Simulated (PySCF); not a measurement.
A series of related molecules.

All values: PBE0/pcSseg-1 (PySCF) at GFN2-xTB geometries, gas phase, one conformer each.

Task: Rank by the lowest Hirshfeld charge on any atom, lowest value first.
A. `CCSCC[SiH](F)F`
B. `CCSC[SiH2]C(F)F`
C. `O(CCC(F)F)CC`
D. `CCS[SiH2]CC(F)F`

Result: A (-0.204 e), D (-0.175 e), B (-0.164 e), C (-0.133 e).

Task: Rank by the lowest IAO charge on any atom, highest value first.
A. `CCSCC[SiH](F)F`
B. `FC([SiH2]CSCC)F`
C. `FC(CCOCC)F`
D. `C[SiH2]SCCC(F)F`

Result: C (-0.423 e), A (-0.585 e), B (-0.624 e), D (-0.716 e).

Task: Rank by dipole moment, lowest first.
A. `[CH3:1][CH2:2][S:3][SiH2:4][CH2:5][CH:6]([F:7])[F:8]` with C1–C2–S3–Si4 -73°, C2–S3–Si4–C5 -169°, S3–Si4–C5–C6 -169°, Si4–C5–C6–F7 -53°
B. `[CH3:1][SiH2:2][S:3][CH2:4][CH2:5][CH:6]([F:7])[F:8]` with C1–Si2–S3–C4 -178°, Si2–S3–C4–C5 175°, S3–C4–C5–C6 -66°, C4–C5–C6–F7 -65°
C. `[CH3:1][CH2:2][S:3][CH2:4][SiH2:5][CH:6]([F:7])[F:8]` with C1–C2–S3–C4 72°, C2–S3–C4–Si5 173°, S3–C4–Si5–C6 180°, C4–Si5–C6–F7 59°
D. `[CH3:1][CH2:2][S:3][CH2:4][CH2:5][SiH:6]([F:7])[F:8]` with C1–C2–S3–C4 -71°, C2–S3–C4–C5 100°, S3–C4–C5–Si6 -174°, C4–C5–Si6–F7 51°
E. `[F:1][CH:2]([F:3])[CH2:4][CH2:5][S:6][CH2:7][SiH3:8]` with F1–C2–C4–C5 -73°, C2–C4–C5–S6 -63°, C4–C5–S6–C7 -69°, C5–S6–C7–Si8 -61°

Result: C (0.69 D), D (2.18 D), A (2.44 D), E (2.72 D), B (3.01 D).

All values together:

| SMILES | formula | μ (D) | HOMO (eV) | LUMO (eV) | lowest IAO charge (e) | highest IAO charge (e) | lowest Hirshfeld charge (e) | highest Hirshfeld charge (e) |
| --- | --- | --- | --- | --- | --- | --- | --- | --- |
| FC(F)CCSC[SiH3] | C4H10F2SSi | 2.72 | -6.62 | 0.26 | -0.628 (C) | +0.598 (Si) | -0.164 (C) | +0.313 (Si) |
| CCS[SiH2]CC(F)F | C4H10F2SSi | 2.44 | -7.00 | 0.13 | -0.576 (C) | +0.693 (Si) | -0.175 (C) | +0.308 (Si) |
| CCSC[SiH2]C(F)F | C4H10F2SSi | 0.69 | -6.51 | 0.28 | -0.624 (C) | +0.757 (Si) | -0.164 (C) | +0.334 (Si) |
| CCOCCC(F)F | C5H10F2O | 2.97 | -7.68 | 1.37 | -0.423 (C) | +0.450 (C) | -0.133 (O) | +0.146 (C) |
| CCSCC[SiH](F)F | C4H10F2SSi | 2.18 | -6.47 | 0.64 | -0.585 (C) | +1.467 (Si) | -0.204 (F) | +0.522 (Si) |
| C[SiH2]SCCC(F)F | C4H10F2SSi | 3.01 | -6.95 | 0.13 | -0.716 (C) | +0.714 (Si) | -0.206 (C) | +0.329 (Si) |

Conformers: `[F:1][CH:2]([F:3])[CH2:4][CH2:5][S:6][CH2:7][SiH3:8]` with F1–C2–C4–C5 -73°, C2–C4–C5–S6 -63°, C4–C5–S6–C7 -69°, C5–S6–C7–Si8 -61°; `[CH3:1][CH2:2][S:3][SiH2:4][CH2:5][CH:6]([F:7])[F:8]` with C1–C2–S3–Si4 -73°, C2–S3–Si4–C5 -169°, S3–Si4–C5–C6 -169°, Si4–C5–C6–F7 -53°; `[CH3:1][CH2:2][S:3][CH2:4][SiH2:5][CH:6]([F:7])[F:8]` with C1–C2–S3–C4 72°, C2–S3–C4–Si5 173°, S3–C4–Si5–C6 180°, C4–Si5–C6–F7 59°; `[CH3:1][CH2:2][O:3][CH2:4][CH2:5][CH:6]([F:7])[F:8]` with C1–C2–O3–C4 179°, C2–O3–C4–C5 -179°, O3–C4–C5–C6 64°, C4–C5–C6–F7 68°; `[CH3:1][CH2:2][S:3][CH2:4][CH2:5][SiH:6]([F:7])[F:8]` with C1–C2–S3–C4 -71°, C2–S3–C4–C5 100°, S3–C4–C5–Si6 -174°, C4–C5–Si6–F7 51°; `[CH3:1][SiH2:2][S:3][CH2:4][CH2:5][CH:6]([F:7])[F:8]` with C1–Si2–S3–C4 -178°, Si2–S3–C4–C5 175°, S3–C4–C5–C6 -66°, C4–C5–C6–F7 -65°.

Time and hardware: 6 timed runs behind this (PBE0/pcSseg-1 NMR shielding; inputs of 18 atoms) took 34 to 46 s of wall time each (median 44 s), on one thread of Arm Neoverse V1 or Arm Neoverse V2. The hosts were shared with other jobs, which can slow a run.
